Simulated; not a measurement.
A set of 12 reactions (carbene extrusion), with CCSD(T)/CBS values in kJ/mol:

| reaction | ΔE |
| --- | --- |
| `C[SiH](F)[SiH2]O` → `[CH2]` (triplet) + `O[SiH2][SiH2]F` | 484.9 |
| `CC(F)[TeH]` → `[CH2]` (triplet) + `FC[TeH]` | 447.4 |
| `C[CH]1[CH2][Al]1[CH3]` → `C[CH]1[CH2][AlH]1` + `[CH2]` (triplet) | 480.9 |
| `CC(Br)(Br)Br` → `BrC(Br)Br` + `[CH2]` (triplet) | 455.1 |
| `CC(F)(CF)C(F)F` → `CC(F)(F)CF` + `[CH]F` | 371.6 |
| `[NH2][GeH]([OH])[CH2]F` → `[CH2]` (triplet) + `[NH2][GeH]([OH])[F]` | 272.3 |
| `C[Se][SnH3]` → `[CH2]` (triplet) + `[SeH][SnH3]` | 427.1 |
| `C[Se][In]([F])[F]` → `[CH2]` (triplet) + `[F][In]([F])[SeH]` | 429.0 |
| `C[Se]CN` → `[CH2]` (triplet) + `NC[SeH]` | 448.8 |
| `C[O][AlH][CH2]Cl` → `C[O][AlH][Cl]` + `[CH2]` (triplet) | 239.3 |
| `OBCS[SiH3]` → `[CH2]` (triplet) + `OBS[SiH3]` | 360.8 |
| `C#[C][SnH]([CH3])[CH3]` → `C#[C][SnH2][CH3]` + `[CH2]` (triplet) | 470.6 |

Program: an electronic-structure code. Geometries: PBE0-D4/def2-TZVP. ΔE: electronic, gas phase. CCSD(T)/CBS is the MP2 limit (def2-TZVPP, def2-QZVPP) plus CCSD(T) − MP2 in def2-TZVPP, frozen cores. This one scheme is used for every species. DFT in def2-TZVPP. B3LYP here is the variant with VWN-RPA as its local correlation; programs differ in this. Triplets are unrestricted, without spin–orbit coupling. Elements past krypton have def2 core potentials. For Br, Ge, In, Se, Sn, Te outer-core shells are correlated without core-valence functions, which leaves a few kJ/mol of doubt a bond. Scalar relativity is left out up to krypton. Each species was taken in one conformer, which may not be the lowest. Close contacts that the SMILES don't draw, and that count in the energies: Cl···Al 2.55 Å in `C[O][AlH][CH2]Cl`.

Give the mean, mean absolute and largest difference (level minus CCSD(T)/CBS, kJ/mol) for: r2SCAN-D4, PBE0-D4, ωB97X-V, ωB97M-V, PBE, r2SCAN, PBE0, B3LYP, HF/def2-TZVPP, MP2/def2-TZVPP, SCS-MP2/def2-TZVPP, CCSD(T)/def2-TZVPP, MP2/def2-QZVPP, MP2/CBS(def2). (Best estimate.)

Computed: 
```
             level    mean  mean absolute  largest
         r2SCAN-D4   -19.4           22.8    -29.6
           PBE0-D4    -1.4            5.7     21.1
           ωB97X-V     8.4            8.4     13.6
           ωB97M-V     1.4            2.9      5.9
               PBE     0.7            5.1     11.4
            r2SCAN   -21.3           24.3    -31.5
              PBE0    -7.4            9.6    -17.7
             B3LYP   -18.6           18.6    -30.9
     HF/def2-TZVPP  -145.7          145.7   -163.4
    MP2/def2-TZVPP     3.2            5.3     23.2
SCS-MP2/def2-TZVPP     1.2            2.5     -4.4
CCSD(T)/def2-TZVPP   -11.5           11.5    -15.6
    MP2/def2-QZVPP     9.7           10.0     25.0
     MP2/CBS(def2)    14.7           14.7     27.0
```

The largest T1 diagnostic in the set is 0.018, for `[CH]F` (customary mark 0.02).

CCSD(T)/CBS is a level of theory with its own doubt, and the functionals carry their triple-zeta basis error, so these figures describe this set and don't rank the functionals.

Wall-clock times of runs on species here (3 to 14 atoms): PBE0-D4/def2-TZVPP single point (26 runs), 0.5 to 13 s each on 2 to 4 threads, plus one NVIDIA H100 GPU for 2 of the runs; wB97X-V/def2-TZVPP single point (26 runs), 0.96 to 26 s each on 2 to 4 threads, plus one NVIDIA H100 GPU for 2 of the runs; wB97M-V/def2-TZVPP single point (26 runs), 1.6 to 46 s each on 2 to 4 threads, plus one NVIDIA H100 GPU for 2 of the runs; CCSD(T)/def2-QZVPP single point (4 runs), 5.5 to 28 s each on 2 threads, plus one NVIDIA H100 GPU for 2 of the runs; PBE0-D4/def2-TZVP relaxation (26 runs), 2.4 to 82 s each on 2 to 4 threads, plus one NVIDIA H100 GPU for 3 of the runs; PBE0-D4/def2-TZVP vibrational analysis (21 runs), 1.9 s to 11 min each on 2 to 4 threads, plus one NVIDIA H100 GPU for 2 of the runs. They ran on various AMD EPYC, Arm Neoverse and Intel Xeon processors (where recorded). Some hosts and some GPUs were shared, so the times are rough. The program was a development build.
